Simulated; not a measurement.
Stepwise reaction of `C#[C][Hf]([F])([F])[C]#C` with hydrogen fluoride, as a gas-phase model of exchange steps in deposition or etching. ΔE in kJ/mol; ΔG adds harmonic PBE0-D4 terms to CCSD(T)/CBS, at 1 bar.

Program: an electronic-structure code. Geometries: PBE0-D4/def2-TZVP. ΔE: electronic, gas phase. CBS: MP2 limit from def2 TZ/QZ plus the TZ coupled-cluster correction, frozen cores. This one scheme is used for every species. DFT in def2-TZVPP. B3LYP here is the variant with VWN-RPA as its local correlation; programs differ in this. Elements past krypton have def2 core potentials. For Hf outer-core shells are correlated without core-valence functions, which leaves a few kJ/mol of doubt a bond.

```csv
step,reaction,PBE-D4,B3LYP-D4,ωB97M-V,CCSD(T)/CBS,ΔG(400 K)
1,`C#[C][Hf]([F])([F])[C]#C` + H–F → `C#[C][Hf]([F])([F])[F]` + `C#C`,-150.2,-154.4,-155.5,-144.5,-137.9
2,`C#[C][Hf]([F])([F])[F]` + H–F → `[F][Hf]([F])([F])[F]` + `C#C`,-144.4,-149.3,-148.6,-139.2,-130.4
```

**Question.** By hand: ΔE of the 2 steps together at CCSD(T)/CBS.

**Answer.** (-144.5) + (-139.2) = -283.7 kJ/mol, or -141.8 kJ/mol a step.

In ΔE each step is higher than the one before. All are downhill at CCSD(T)/CBS. ΔG lies between -137.9 and -130.4 kJ/mol a step. PBE-D4 differs from CCSD(T)/CBS by -5.7 to -5.2 kJ/mol a step. Isolated molecules leave out the surface, adducts and barriers. Largest T1 diagnostic: 0.016.

Wall times of runs on species here (2 to 9 atoms): PBE-D4/def2-TZVPP single point (5 runs), 0.2 to 2.5 s each; B3LYP-D4/def2-TZVPP single point (5 runs), 0.25 to 3.9 s each; wB97M-V/def2-TZVPP single point (5 runs), 0.55 to 11 s each; CCSD(T)/def2-TZVPP single point (5 runs), 0.25 s to 4.5 min each. They ran on 2 to 8 threads of Arm Neoverse V1 or Arm Neoverse V2 (where recorded). Some hosts were shared, and the program was a development build.
